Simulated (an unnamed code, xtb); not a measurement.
One start, two levels: TiCl2(OH), ligands placed rigidly round Ti1: trigonal planar.

```xyz
5

Ti    -0.3715     0.2268    -0.0465
Cl    -0.4832     1.7831    -1.4750
Cl    -2.0537    -0.2352     1.1464
O      1.0488    -0.6384     0.1389
H      1.8596    -1.1362     0.2363
```
Charge 0, spin multiplicity 2.

With GFN2-xTB as run in xtb the first stationary point (minimum) lies 4.44 kJ/mol below the start; the intended bonds are there, in a shape that is trigonal planar; point group C2v.

Task: What does B3LYP (VWN5)/def2-TZVP, unrestricted as run in the unnamed code give from the same start?

Result: The same connectivity: the first stationary point (minimum) lies 40.59 kJ/mol below the start; the intended bonds are there, in a shape that is trigonal planar; point group C2v.
Bonds (Å): Ti1–Cl2 2.227, Ti1–Cl3 2.228, Ti1–O4 1.772, O4–H5 0.957; angles (°): Cl2–Ti1–Cl3 120.5, Cl2–Ti1–O4 119.7, Cl3–Ti1–O4 119.7, Ti1–O4–H5 179.5. The multiplicity was held at 2; other spin states were not compared, and one may lie lower.
GFN2-xTB: This xTB method has no spin polarisation; the multiplicity only sets the occupations.
B3LYP (VWN5): <S²> = 0.75. Bonds are judged by distance (1.2 times the sum of covalent radii, 1.32 for bridging hydrogen, 1.5 where pieces are held stiffly; atoms across a flat four-ring of two O, N, S or halogen bridges, and doubly bridged s-block atoms, are not joined).
